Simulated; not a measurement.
Reaction (ligand exchange at the Si–O bond): `BO[SiH2]F` + `CO[SiH](O)F` → `CO[SiH](F)O[SiH2]F` + `BO`

Gas-phase electronic energies from the program, PBE0-D4/def2-TZVP geometries. CBS: MP2 limit from def2 TZ/QZ plus the TZ coupled-cluster correction, frozen cores. This one scheme is used for every species. Functionals use def2-TZVPP. B3LYP here is the variant with VWN-RPA as its local correlation; programs differ in this. Each species was taken in one conformer, which may not be the lowest.

```json
{"level": "PBE-D4", "ΔE (kcal/mol)": "-6.6"}
{"level": "PBE0-D4", "ΔE (kcal/mol)": "-6.6"}
{"level": "B3LYP-D4", "ΔE (kcal/mol)": "-7.0"}
{"level": "PBE", "ΔE (kcal/mol)": "-5.7"}
{"level": "MP2/def2-TZVPP", "ΔE (kcal/mol)": "-6.1"}
{"level": "SCS-MP2/def2-TZVPP", "ΔE (kcal/mol)": "-6.1"}
{"level": "MP2/def2-QZVPP", "ΔE (kcal/mol)": "-6.1"}
{"level": "SCS-MP2/def2-QZVPP", "ΔE (kcal/mol)": "-6.1"}
```

(1) What does CCSD(T)/CBS give? (Estimate.)

Largest T1 diagnostic among the species: 0.014.

Results:

(1) The program gave: -6.3 kcal/mol. The listed levels differ from it by -0.3, -0.3, -0.7, 0.6, 0.2, 0.2, 0.2, 0.2 kcal/mol.

The D4 term adds −1.3 kcal/mol with B3LYP and −0.9 kcal/mol with PBE0; it sums over pairs of atoms, weighted by their polarisabilities, and B3LYP, whose exchange is more repulsive, gets the larger term.

CCSD(T)/CBS has its own doubt, a few kJ/mol and more with outer-core shells, so smaller differences from it don't rank the levels.

Wall-clock times of runs on species here (5 to 13 atoms): PBE-D4/def2-TZVPP single point (4 runs), 0.75 to 6.5 s each on 2 to 4 threads, plus one NVIDIA H100 GPU for one of the runs; PBE0-D4/def2-TZVP vibrational analysis (3 runs), 13 s to 1.8 min each on 2 to 4 threads. They ran on AMD EPYC 7R13 or Arm Neoverse V1 (where recorded). Some hosts and some GPUs were shared, and the program was a development build.
